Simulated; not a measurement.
All-electron atom: Co2+ in [Ne] 3s1.75 3p6 3d7.25 (fractional occupations, a model configuration). Calculated with a radial shooting solver on a logarithmic mesh with Libxc functionals: non-relativistic Kohn-Sham, PBEsol, spin-polarised, spherical densities, point nucleus; open shells are filled with parallel spins first.

Unscreened Slater integrals over Kohn-Sham orbitals (hartree). They are taken over the spin-up orbitals.

\begin{tabular}{lr}
integral & value \\ \hline
F0(3d,3d) & 0.93269 \\
F2(3d,3d) & 0.42750 \\
F4(3d,3d) & 0.26516 \\
F0(3d,3p) & 1.0086 \\
F2(3d,3p) & 0.47348 \\
G1(3d,3p) & 0.58628 \\
G3(3d,3p) & 0.35454 \\
F0(3d,3s) & 1.0275 \\
G2(3d,3s) & 0.44308 \\
F0(3p,3p) & 1.1049 \\
F2(3p,3p) & 0.55191 \\
F0(3p,3s) & 1.1269 \\
G1(3p,3s) & 0.74590 \\
F0(3s,3s) & 1.1508 \\
\end{tabular}

Derived for the open shells (J is the average intra-shell exchange parameter used in DFT+U). 3d: Racah B = F2/49 - 5 F4/441 = 0.005718 hartree, C = 35 F4/441 = 0.02104 hartree, C/B = 3.68, F4/F2 = 0.620, J = (F2 + F4)/14 = 0.04948 hartree.

The calculation behind this took 0.15 s of wall time on one thread (processor not recorded).
